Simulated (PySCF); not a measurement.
CH6BrClOSi2.
SMILES: `C(Cl)[Si@@H](O[SiH3])Br`

The closed-shell SCF was solved with PySCF and density fitting under several settings on one GFN2-xTB geometry (grid level 2 and gas phase unless stated).

| settings | basis functions | SCF cycles | E (Eh) | HOMO (eV) | LUMO (eV) | dipole (D) |
| --- | --- | --- | --- | --- | --- | --- |
| PBE0/pcSseg-1 | 177 | 12 | -3729.2565 | -8.14 | -0.03 | 0.98 |
| CAM-B3LYP/def2-SVPD | 207 | 11 | -3729.8000 | -9.51 | 0.66 | 0.81 |
| PBE0/pcSseg-0 | 94 | 12 | -3725.1955 | -8.19 | 0.02 | 1.18 |
| X3LYP/ANO-RCC-VDZP, start guess sap | 139 | 16 | -3707.7875 | -7.93 | -0.22 | 0.84 |

Estimate the rows for these settings: (1) PBE0/pcSseg-1, IEF-PCM water, start guess huckel, fitting basis def2-qzvpp-jkfit; (2) PBE0/pcSseg-1, grid level 1; (3) revPBE/def2-SVP, grid level 1, damping 0.3 at the start, DIIS from the seventh cycle.

```csv
settings,basis functions,SCF cycles,E (Eh),HOMO (eV),LUMO (eV),dipole (D)
"PBE0/pcSseg-1, IEF-PCM water, start guess huckel, fitting basis def2-qzvpp-jkfit",177,12,-3729.2619,-8.11,0.18,1.10
"PBE0/pcSseg-1, grid level 1",177,11,-3729.2565,-8.14,-0.03,0.98
"revPBE/def2-SVP, grid level 1, damping 0.3 at the start, DIIS from the seventh cycle",144,20,-3729.1957,-6.53,-0.52,0.88
```

Over all rows, what range does the HOMO–LUMO gap span?

From 6.01 eV (revPBE/def2-SVP, grid level 1, damping 0.3 at the start, DIIS from the seventh cycle) to 10.17 eV (CAM-B3LYP/def2-SVPD). The functional of the narrowest has no exact exchange, that of the widest range-separated exact exchange.

Compare two rows with the functional PBE0: PBE0/pcSseg-0 and PBE0/pcSseg-1. Which energy is lower, and by how much?

PBE0/pcSseg-1 (177 functions) lies 4.0610 Eh or 2548 kcal/mol below PBE0/pcSseg-0 (94 functions).

Cycle counts include a coarse-grid stage where the run had one. ANO-RCC sets were contracted for a scalar-relativistic Hamiltonian, but ran non-relativistically here. The species at its GFN2-xTB geometry (one conformer only).

Conformer computed: `[SiH3:1][O:2][Si@@H:3]([Br:4])[CH2:5][Cl:6]`: Si1–O2–Si3–Br4 -58°, O2–Si3–C5–Cl6 61°.

Wall times with 12 atoms in the input: PBE0/pcSseg-0 indirect spin-spin coupling, 14 s; PBE0/pcSseg-1 NMR shielding (3 runs), 17 to 25 s each; revPBE/def2-SVP NMR shielding, 26 s; TDDFT X3LYP/ANO-RCC-VDZP, 29 s; TDDFT CAM-B3LYP/def2-SVPD, 74 s. They ran on one thread of Arm Neoverse V1 or Intel Xeon Platinum 8375C. This isn't a like-for-like benchmark. The hosts were shared with other jobs, which can slow a run.
